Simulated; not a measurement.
The numbers below are computed, except where a source is named.
All-electron atom: Pa III in [Rn] 5f2 6d1. Level of theory: scalar-relativistic Kohn-Sham, Wu-Cohen GGA, spin-polarised, spherical densities, point nucleus; open shells are filled with parallel spins first (spin-orbit coupling, left out, can overturn this in heavy ions) (a radial shooting solver on a logarithmic mesh with Libxc functionals).

Unscreened Slater integrals over Kohn-Sham orbitals (eV). They are taken over the spin-up orbitals.

| integral | value |
|---|---|
| F0(6d,6d) | 8.8875 |
| F2(6d,6d) | 4.7671 |
| F4(6d,6d) | 3.1924 |
| F0(6d,5f) | 10.650 |
| F2(6d,5f) | 3.9475 |
| F4(6d,5f) | 2.2263 |
| G1(6d,5f) | 2.8084 |
| G3(6d,5f) | 2.0125 |
| G5(6d,5f) | 1.4914 |
| F0(6d,6p) | 10.325 |
| F2(6d,6p) | 4.8968 |
| G1(6d,6p) | 5.2416 |
| G3(6d,6p) | 3.3034 |
| F0(6d,6s) | 10.763 |
| G2(6d,6s) | 2.5261 |
| F0(5f,5f) | 16.212 |
| F2(5f,5f) | 7.8838 |
| F4(5f,5f) | 5.0683 |
| F6(5f,5f) | 3.6902 |
| F0(5f,6p) | 14.253 |
| F2(5f,6p) | 6.7122 |
| G2(5f,6p) | 5.0446 |
| G4(5f,6p) | 3.6223 |
| F0(5f,6s) | 16.109 |
| G3(5f,6s) | 5.4982 |
| F0(6p,6p) | 13.244 |
| F2(6p,6p) | 7.2534 |
| F0(6p,6s) | 14.442 |
| G1(6p,6s) | 9.0210 |
| F0(6s,6s) | 16.217 |

Derived for the open shells (J is the average intra-shell exchange parameter used in DFT+U). 5f: F4/F2 = 0.643, F6/F2 = 0.468, J = (286 F2 + 195 F4 + 250 F6)/6435 = 0.6473 eV. 6d: Racah B = F2/49 - 5 F4/441 = 0.06109 eV, C = 35 F4/441 = 0.2534 eV, C/B = 4.15, F4/F2 = 0.670, J = (F2 + F4)/14 = 0.5685 eV.

The calculation behind this took 0.37 s (wall time) on one thread (processor not recorded).
